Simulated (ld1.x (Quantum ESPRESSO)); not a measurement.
# Building the RRKJ potential for Se (Z = 34) (PBE, scalar-relativistic).

The input file (ld1.x (Quantum ESPRESSO) 7.5):

```
&input
   title='Se', zed=34., rel=1, dft='PBE', iswitch=3,
   config='[Ar] 3d10 4s2 4p4',
   nld=3, rlderiv=2.05, eminld=-6.0, emaxld=5.0, deld=0.02
 /
 &inputp
   pseudotype=2, tm=.false., lloc=1,
   nlcc=.false.,
   file_pseudopw='Se.UPF', file_wfcaegen='ae.wfc', file_wfcncgen='nc.wfc', file_beta='beta', file_chi='chi'
 /
3
4S  1  0   2.00   0.00  1.25  1.25  0.0
3D  3  2  10.00   0.00  0.85  0.85  0.0
4P  2  1   4.00   0.00  1.90  1.90  0.0
 &test
   configts(1)='3d10 4s2 4p4'
 /
```

Command:

```bash
ld1.x < Se.in > Se.out
```

Resulting log (shortened: banner, matrices, multipoles, cross overlaps and the repeated all-electron block are left out):

```
[... start of the log left out ...]

     Etot =   -4859.930912 Ry,   -2429.965456 Ha,  -66122.728588 eV

     Ekin =    4959.210068 Ry,    2479.605034 Ha,   67473.490323 eV
     Encl =  -11716.142983 Ry,   -5858.071491 Ha, -159406.246009 eV
     Eh   =    2072.608841 Ry,    1036.304420 Ha,   28199.279851 eV
     Exc  =    -175.606838 Ry,     -87.803419 Ha,   -2389.252753 eV

     normalization and overlap integrals

     s(1S/1S) =  1.000000  <r> =   0.0441  <r2> =    0.0026  r(max) =   0.0287
     s(2S/2S) =  1.000000  <r> =   0.1959  <r2> =    0.0453  r(max) =   0.1651
     s(2P/2P) =  1.000000  <r> =   0.1711  <r2> =    0.0359  r(max) =   0.1318
     s(3S/3S) =  1.000000  <r> =   0.5740  <r2> =    0.3794  r(max) =   0.5021
     s(3P/3P) =  1.000000  <r> =   0.5896  <r2> =    0.4078  r(max) =   0.5021
     s(3D/3D) =  1.000000  <r> =   0.6306  <r2> =    0.4978  r(max) =   0.4544
     s(4S/4S) =  1.000000  <r> =   1.7954  <r2> =    3.7077  r(max) =   1.5085
     s(4P/4P) =  1.000000  <r> =   2.3024  <r2> =    6.2781  r(max) =   1.8196

     ------------------------ End of All-electron run ------------------------

     --------------------- Generating NC pseudopotential ---------------------

      Generating local pot.: lloc=1, matching radius rcloc =   1.9000
     Message from routine compute phi:
     negative determinant

      ld=   0.702385 f2ae  2.653399 faenor  0.191630
           0        1212        1211   99.349056813927490

 %%%%%%%%%%%%%%%%%%%%%%%%%%%%%%%%%%%%%%%%%%%%%%%%%%%%%%%%%%%%%%%%%%%%%%%%%%%%%%
     Error in routine compute_chi (1):
     n is too large
 %%%%%%%%%%%%%%%%%%%%%%%%%%%%%%%%%%%%%%%%%%%%%%%%%%%%%%%%%%%%%%%%%%%%%%%%%%%%%%

     stopping ...
```

The run stopped because the Bessel-function wave could not be built (negative determinant in compute_phi), and the routine for χ then failed on it.

The run took about 0.12 s on one core of a shared server CPU.
